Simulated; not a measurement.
Kinetic energies: the exact non-interacting value of the Kohn-Sham orbitals and orbital-free approximations, in hartree. Species: Ne [Ne]; Fr [Rn] 7s1; Mg+ [Ne] 3s1. All-electron calculation, non-relativistic Kohn-Sham, LDA (Slater exchange, Perdew-Wang correlation), spin-polarised, spherical densities, point nucleus. Program: a radial shooting solver on a logarithmic mesh with Libxc functionals. Every spin shell is full or empty, so the densities are truly spherical. Functionals are evaluated on that one density, not self-consistently.

functional         Ne       Fr      Mg+
exact         127.737  22463.6  198.278
Thomas-Fermi   116.78    21458   182.52
TF + vW        206.22    29182   313.82
TF + vW/9      126.71    22316   197.11
TF + vW/5      134.67    23003   208.78
LC94           127.46    22472   198.36
revAPBEK       128.24    22506   199.46
Thakkar        127.41    22286   198.14
Pearson        124.47    22284   194.29
Ernzerhof      127.85    22361   198.68

Timing: 3 timed runs behind this took 0.15 to 0.43 s of wall time each, on one thread (processor not recorded).
